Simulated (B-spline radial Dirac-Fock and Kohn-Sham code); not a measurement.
# X-ray scattering factor of Pu⁴⁵⁺

System: plutonium as Pu⁴⁵⁺ in the configuration [Kr] 4d10 4f3.

The run's input, task.json:

```json
{"items": [{
  "Z": 94,
  "q": 45,
  "cfg": [[1, 0, 2], [2, 0, 2], [2, 1, 6], [3, 0, 2], [3, 1, 6], [3, 2, 10], [4, 0, 2], [4, 1, 6], [4, 2, 10], [4, 3, 3]],
  "A": 244,
  "rrms": 5.8948,
  "do": ["scatter"],
  "s": [0.0, 0.05, 0.1, 0.15, 0.2, 0.25, 0.3, 0.35, 0.4, 0.45, 0.5, 0.6, 0.7, 0.8, 0.9, 1.0, 1.1, 1.2, 1.4, 1.6, 1.8, 2.0, 2.5, 3.0, 3.5, 4.0, 5.0, 6.0],
  "pz": [0, 0.1, 0.14, 0.2, 0.28, 0.39, 0.56, 0.78, 1.1, 1.6, 2.2, 3.1, 4.4, 6.1, 8.6, 12.0, 17.0, 24.0, 34.0, 48.0, 68.0],
  "hv_scatter": [2000, 5000, 8047.8, 10000, 17479.3, 100000, 200000, 500000]
}]}
```

Launch: `python xray_run.py task.json out`

Calculated with a radial finite-basis atomic code, using configuration-average Dirac-Fock orbitals. f₀ is the Fourier transform of the spherical electron density, S the Waller-Hartree incoherent function, and s = sin θ/λ. The electron scattering factor follows from the Mott-Bethe formula f_e = 0.023934 Å⁻¹·(Z − f₀)/s².

```csv
s (Å⁻¹),f₀,S,f_e (Å)
0,49.000,0.000,–
0.05,48.950,0.039,431.289
0.1,48.801,0.154,108.179
0.15,48.554,0.344,48.342
0.2,48.212,0.607,27.397
0.25,47.777,0.939,17.701
0.3,47.254,1.335,12.431
0.35,46.647,1.791,9.252
0.4,45.961,2.300,7.186
0.45,45.203,2.857,5.767
0.5,44.379,3.455,4.751
0.6,42.559,4.750,3.420
0.7,40.561,6.136,2.610
0.8,38.443,7.568,2.078
0.9,36.264,9.012,1.706
1,34.077,10.439,1.434
1.1,31.931,11.831,1.228
1.2,29.866,13.178,1.066
1.4,26.097,15.721,0.829
1.6,22.922,18.073,0.665
1.8,20.368,20.253,0.544
2,18.374,22.276,0.453
2.5,15.093,26.649,0.302
3,12.931,30.061,0.216
3.5,11.031,32.689,0.162
4,9.278,34.776,0.127
5,6.663,37.956,0.084
6,5.293,40.298,0.059
```

f₀ starts at the number of electrons, 49, and has fallen to half at s ≈ 1.50 Å⁻¹. The sum of ⟨r²⟩ over the electrons is 2.707 bohr². For an ion f_e diverges as s goes to zero, because of the net charge.
